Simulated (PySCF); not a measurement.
C₈H₆N (doublet state).
Atom-mapped SMILES: `[CH2:1]=[C:2]1[C:3]=[CH:4][C:5]([CH2:6][C:7]#[N:8])=[CH:9]1` (hydrogens: H10, H11 on C1; H12 on C4; H13, H14 on C6; H15 on C9)

Geometry (GFN2-xTB, Å), atoms numbered from 1 in this order:
```xyz
15
C8H6N angstrom
C     -2.9697   -0.2247    0.4811
C     -1.6899   -0.3310    0.1262
C     -1.0276   -1.4158   -0.5758
C      0.2623   -1.1664   -0.7626
C      0.5258    0.1617   -0.1663
C      1.8797    0.7985   -0.1780
C      2.7966    0.0259    0.6266
N      3.5080   -0.5997    1.2653
C     -0.6156    0.6461    0.3598
H     -3.6827   -1.0004    0.2591
H     -3.3373    0.6427    1.0040
H      1.0131   -1.7672   -1.2377
H      2.2740    0.8419   -1.1992
H      1.8224    1.8132    0.2270
H     -0.7635    1.5831    0.8638
```

The hyperfine couplings belong to this conformer and change with its torsions.

Level of theory: UKS B3LYP, pcH-1 on C H N, non-relativistic, mean-field spin-orbit, GIAO in PySCF 2.14.0. Geometry: GFN2-xTB, one conformer, isolated molecule. The geometry wasn't refined by DFT: couplings that depend on bond lengths, twists or pyramidal angles can differ widely from those at the functional's own minimum. The SCF solution wasn't tested for stability.

(1) Break the g tensor into its mass correction, gauge correction and orbital-Zeeman/spin–orbit terms.

(2) At 33.864 GHz, how far is the centre of the isotropic spectrum from where a free electron (g = 2.002319) resonates?

(3) What effective moment and Curie constant follow for a powder?

(4) In a frozen sample, at which fields do the three g values resonate at 9.5, 34, 94 and 263 GHz (hyperfine left aside), and which band first spreads them over more than twice a line width of 0.3 mT?

## Answers

(1) 
```json
{"Δg (ppm)": "relativistic mass correction", "1": "-164", "2": "-164", "3": "-164"}
{"Δg (ppm)": "gauge correction", "1": "23", "2": "17", "3": "-21"}
{"Δg (ppm)": "orbital Zeeman/spin–orbit", "1": "-609", "2": "-48", "3": "626"}
{"Δg (ppm)": "total", "1": "-751", "2": "-196", "3": "441"}
```

So g = 2.00157, 2.00212, 2.00276 and g_iso = 2.00215; the tensor is rhombic: the two nearest values differ by 47 % of g3 − g1. Axes: g1 points within 11° of the C4–H12 bond.

(2) B = hν/(g μB) with μB/h = 13.99624 MHz/mT gives 1208.35 mT for the free electron and 1208.45 mT at g_iso, 0.10 mT higher.

(3) With the mean of g² = 4.0086 and S(S+1) = 0.75: μ_eff = √(⟨g²⟩S(S+1)) = 1.734 μB and χT = 0.12505·⟨g²⟩·S(S+1) = 0.376 cm³ K/mol (cgs; spin-Hamiltonian part alone).

(4) 
```tsv
band	GHz	B(g3) mT	B(g2) mT	B(g1) mT	spread mT
X	9.5	338.91	339.02	339.11	0.20
Q	34.0	1212.94	1213.32	1213.66	0.72
W	94.0	3353.41	3354.48	3355.41	2.00
J	263.0	9382.43	9385.41	9388.01	5.59
```

The spread grows in proportion to the frequency. Q band is the first where it exceeds 0.6 mT.

Largest spin populations (Mulliken): C3 (+1.05), C4 (-0.13) and C5 (+0.09). C3 is the only atom above +0.15.

The HOMO–LUMO gaps are 4.24 eV among the α and 3.49 eV among the β orbitals.

The PySCF run behind this (15 atoms in its input) took 1.8 min (wall time) on one thread of AMD EPYC, with a peak memory of 0.98 GiB. The host was shared with other jobs, which can slow a run.
